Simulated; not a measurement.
Results of a calculation; reference values are marked as such.
Ionisation ladder of praseodymium, from Pr to Pr21+. Each ion is in the ground configuration listed by NIST, and IE = E(next ion) - E(this ion). Code: a radial shooting solver on a logarithmic mesh with Libxc functionals. Model: Dirac Kohn-Sham, PBE, spin-unpolarised, spherical densities, finite nucleus; open shells fill j = l - 1/2 first; Fermi nuclear charge, rms radius 4.8919 fm.

species,configuration,E (hartree),"IE, Delta-SCF (eV)",-e(HOMO) (eV),HOMO,"IE, NIST (eV)",kind,error (eV)
Pr,[Xe] 4f3 6s2,-9242.1627,5.716,1.336,4f5/2,5.470,semi-emp.,+0.246
Pr+,[Xe] 4f3 6s1,-9241.9527,10.616,7.119,4f5/2,10.63,semi-emp.,-0.015
Pr2+,[Xe] 4f3,-9241.5625,21.661,13.931,4f5/2,21.624,exp.,+0.037
Pr3+,[Xe] 4f2,-9240.7665,39.139,29.937,4f5/2,38.98,semi-emp.,+0.158
Pr4+,[Xe] 4f1,-9239.3282,59.093,48.746,4f5/2,57.53,semi-emp.,+1.563
Pr5+,[Xe],-9237.1565,88.184,75.579,5p3/2,82,theory,+6.184
Pr6+,[Kr] 4d10 4f1 5s2 5p4,-9233.9158,94.416,79.783,4f5/2,97,theory,-2.584
Pr7+,[Kr] 4d10 4f1 5s2 5p3,-9230.4461,108.81,96.297,4f5/2,112,theory,-3.2
Pr8+,[Kr] 4d10 4f1 5s2 5p2,-9226.4476,134.40,113.42,4f5/2,131,theory,+3.4
Pr9+,[Kr] 4d10 4f2 5s2,-9221.5086,138.07,125.32,4f5/2,148,theory,-9.9
Pr10+,[Kr] 4d10 5s2 5p1,-9216.4346,162.91,154.79,5p1/2,162,theory,+0.9
Pr11+,[Kr] 4d10 5s2,-9210.4479,200.55,191.80,5s1/2,196,theory,+4.6
Pr12+,[Kr] 4d10 5s1,-9203.0777,218.31,209.37,5s1/2,217.0,semi-emp.,+1.3
Pr13+,[Kr] 4d10,-9195.0551,350.06,334.47,4d5/2,350,theory,+0.1
Pr14+,[Kr] 4d9,-9182.1907,381.72,365.77,4d5/2,378,theory,+3.7
Pr15+,[Kr] 4d8,-9168.1629,414.08,397.78,4d5/2,412,theory,+2.1
Pr16+,[Kr] 4d7,-9152.9458,447.12,430.49,4d5/2,445,theory,+2.1
Pr17+,[Kr] 4d6,-9136.5144,480.84,463.87,4d5/2,478,theory,+2.8
Pr18+,[Kr] 4d5,-9118.8440,515.20,497.91,4d5/2,516,theory,-0.8
Pr19+,[Kr] 4d4,-9099.9107,555.23,537.47,4d3/2,554,theory,+1.2
Pr20+,[Kr] 4d3,-9079.5062,591.17,573.10,4d3/2,590,theory,+1.2
Pr21+,[Kr] 4d2,-9057.7811,627.72,609.35,4d3/2,627,theory,+0.7

Reference values: NIST Atomic Spectra Database (exp. = measured, semi-emp. = semi-empirical, theory = theoretical value adopted there). The ionisation energy per charge of the ion left behind rises most, in proportion, at Pr13+ ([Kr] 4d10), from 16.793 to 25.004 eV. Against the entries that are not theoretical the mean signed error is +1.4 % and the largest +4.5 %. Spin polarisation and multiplet splitting are left out, so open shells lie too high by an amount that depends on their filling.

Beside tabulated values, note that spin-unpolarised runs miss the spin-polarisation part of the exchange energy of open shells.

Time and hardware: 23 timed runs behind this needed 0.11 to 3.8 s of wall time each (median 0.13 s), on one thread (processor not recorded).
